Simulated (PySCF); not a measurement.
## Polarisability and C₆ of Po⁺ (polonium, charge +1)

[Xe] 4f14 5d10 6s2 6p3, high-spin 4S determinant. Calculation: PySCF 2.14, in aug-cc-pVQZ-PP with one added diffuse shell each of s, p, d, f, g type with ECP60MDF (8s8p6d4f3g, 117 functions); scalar relativity through the core potential. Coupled (time-dependent) response in atomic units; α is the mean over directions.

```tsv
method	mean α (bohr³)	C₆ (like pair)	S(−4)
PBE0	25.43	243.8	133.9
```

S(−4) is the Cauchy moment in α(ω) = α(0) + S(−4) ω² + …

α(iu) at PBE0:

| u (hartree) | α(iu) (bohr³) |
| --- | --- |
| 0 | 25.43 |
| 0.0500 | 25.10 |
| 0.100 | 24.18 |
| 0.200 | 21.19 |
| 0.300 | 17.79 |
| 0.500 | 12.26 |
| 0.750 | 8.140 |
| 1.00 | 5.843 |
| 1.50 | 3.552 |
| 2.00 | 2.450 |
| 3.00 | 1.396 |
| 5.00 | 0.6250 |

A single London oscillator, α(iu) = α/(1 + u²/ω²), gives C₆ = (3/4) ω α². Matching the computed C₆ needs ω = 4 × 243.8 / (3 × 25.43²) = 0.503 hartree.

For an ion, C₆ is the dispersion term alone; charge-induced terms of lower order in 1/R come first.

Energies and moments cover only the electrons outside the core potential. Spin-orbit coupling, which splits the p, d and f shells strongly at this Z, is absent. Spin-orbit coupling is strong in this species (close to jj coupling), so the high-spin LS determinant is a model state, not a physical level.
